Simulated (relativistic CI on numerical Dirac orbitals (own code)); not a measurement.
## Line list: Forbidden lines, Ac66+

Method of calculation: Dirac-Coulomb-Breit CI, orbitals from a KLI potential per configuration, a model potential for QED, unscaled Slater integrals (own radial code, finite nucleus).

CI space (outside the closed core [Ne]): 3s²3p⁶3d⁵, 3s²3p⁵3d⁶, 3s²3p⁴3d⁷, 3s3p⁶3d⁶, 3p⁶3d⁷, 3s3p⁵3d⁷, 3s²3p⁶3d⁴4s, 3s²3p⁶3d⁴4p, 3s²3p⁴3d⁶4s, 3s²3p⁶3d⁴4d, 3s²3p⁴3d⁶4p, 3s²3p⁵3d⁵4s, 3s²3p⁶3d⁴4f, 3s3p⁵3d⁶4s, 3s²3p⁵3d⁵4p, 3s3p⁵3d⁶4p, 3s²3p⁶3d³4s², 3s3p⁶3d⁵4s, 3s²3p⁶3d³4s4p, 3p⁶3d⁶4p. Levels of other configurations are missing.

```tsv
λ vac (nm)	Lower	Upper	Type	A (s⁻¹)	log gf
6.5289	3s²3p⁶3d⁵ ⁴G7/2 [3]	3s²3p⁶3d⁵ ⁴F5/2 [22]	M1	1.77e+07	-4.17
6.5366	3s²3p⁶3d⁵ ⁶S5/2 [2]	3s²3p⁶3d⁵ ⁴P3/2 [17]	M1	2.35e+07	-4.22
6.5435	3s²3p⁶3d⁵ ²F7/2 [8]	3s²3p⁶3d⁵ ²G9/2 [25]	M1	1.42e+07	-4.04
6.5710	3s²3p⁶3d⁵ ²G9/2 [6]	3s²3p⁶3d⁵ ²G7/2 [23]	M1	1.22e+07	-4.20
6.7734	3s²3p⁶3d⁵ ⁴G7/2 [3]	3s²3p⁶3d⁵ ²H9/2 [19]	M1	7.89e+06	-4.27
6.7983	3s²3p⁶3d⁵ ⁴G11/2 [12]	3s²3p⁶3d⁵ ²H11/2 [30]	M1	4.30e+07	-3.45
6.8039	3s²3p⁶3d⁵ ²H11/2 [4]	3s²3p⁶3d⁵ ²H9/2 [19]	M1	1.15e+07	-4.10
6.8507	3s²3p⁶3d⁵ ⁴D7/2 [13]	3s²3p⁶3d⁵ ²F7/2 [29]	M1	2.68e+07	-3.82
6.8668	3s²3p⁶3d⁵ ⁶S5/2 [11]	3s²3p⁶3d⁵ ⁴P5/2 [28]	M1	1.08e+08	-3.34
6.9051	3s²3p⁶3d⁵ ⁴G9/2 [14]	3s²3p⁶3d⁵ ²H11/2 [30]	M1	1.32e+07	-3.94
6.9435	3s²3p⁶3d⁵ ⁴G9/2 [14]	3s²3p⁶3d⁵ ²F7/2 [29]	M1	3.39e+07	-3.71
6.9504	3s²3p⁶3d⁵ ⁶S5/2 [2]	3s²3p⁶3d⁵ ⁴D7/2 [13]	M1	1.51e+07	-4.06
7.0102	3s²3p⁶3d⁵ ⁴G7/2 [3]	3s²3p⁶3d⁵ ²F5/2 [18]	M1	1.93e+07	-4.07
7.1292	3s²3p⁶3d⁵ ²G9/2 [6]	3s²3p⁶3d⁵ ²H9/2 [19]	M1	3.38e+07	-3.59
7.1353	3s²3p⁶3d⁵ ⁴P3/2 [17]	3s²3p⁶3d⁵ ⁴D3/2 [31]	M1	5.14e+07	-3.80
7.1807	3s²3p⁶3d⁵ ⁴D3/2 [5]	3s²3p⁶3d⁵ ⁴P3/2 [17]	M1	4.73e+07	-3.84
7.2168	3s²3p⁶3d⁵ ⁴D3/2 [5]	3s²3p⁶3d⁵ ⁴D1/2 [16]	M1	5.06e+07	-4.10
7.2255	3s²3p⁶3d⁵ ²D5/2 [1]	3s²3p⁶3d⁵ ⁴D3/2 [5]	M1	5.16e+07	-3.79
7.2988	3s²3p⁶3d⁵ ²F7/2 [8]	3s²3p⁶3d⁵ ⁴F5/2 [22]	M1	2.22e+07	-3.97
7.3358	3s²3p⁶3d⁵ ²H11/2 [4]	3s²3p⁶3d⁵ ²I13/2 [15]	M1	7.63e+06	-4.06
7.3384	3s²3p⁶3d⁵ ⁴D7/2 [13]	3s²3p⁶3d⁵ ⁴P5/2 [28]	M1	2.43e+07	-3.93
7.3591	3s²3p⁶3d⁵ ²D5/2 [1]	3s²3p⁶3d⁵ ⁴G7/2 [3]	M1	2.40e+07	-3.81
7.4284	3s²3p⁶3d⁵ ⁴G7/2 [3]	3s²3p⁶3d⁵ ⁴G9/2 [14]	M1	2.17e+07	-3.75
7.4340	3s²3p⁶3d⁵ ⁶S5/2 [2]	3s²3p⁶3d⁵ ⁶S5/2 [11]	M1	9.42e+07	-3.33
7.4651	3s²3p⁶3d⁵ ²H11/2 [4]	3s²3p⁶3d⁵ ⁴G9/2 [14]	M1	1.39e+07	-3.94
7.5376	3s²3p⁶3d⁵ ⁴G7/2 [3]	3s²3p⁶3d⁵ ⁴D7/2 [13]	M1	2.16e+07	-3.83
7.5942	3s²3p⁶3d⁵ ²H11/2 [4]	3s²3p⁶3d⁵ ⁴G11/2 [12]	M1	3.49e+07	-3.44
7.6475	3s²3p⁶3d⁵ ²D5/2 [7]	3s²3p⁶3d⁵ ²F5/2 [18]	M1	1.95e+07	-3.99
7.9809	3s²3p⁶3d⁵ ²G9/2 [6]	3s²3p⁶3d⁵ ⁴D7/2 [13]	M1	1.37e+07	-3.98
8.0207	3s²3p⁶3d⁵ ²D5/2 [1]	3s²3p⁶3d⁵ ⁶S5/2 [2]	M1	5.63e+07	-3.49
```

Terms are leading LS components. Brackets give the number of a level in order of energy, since labels repeat. The list gives strong lines, with weight on those to low levels, among the lowest 400 of 9879 levels, so that lines to higher ones, which can be the strongest, are missing. Levels whose partners in the same complex of configurations lie outside the list can be far off, and so can their lines. Rates are taken at the computed energies, electric ones in the length gauge.

At this charge energies of transitions that change n are usually good to better than 1 %, and those within a shell (Δn = 0) to a few per cent.

LS names give the leading component of a level, which can be under half, so a name can repeat, a term be missing and a line seem to break the LS rules.

Run time: the calculation behind this took 19 s (wall time) on one thread (processor not recorded).
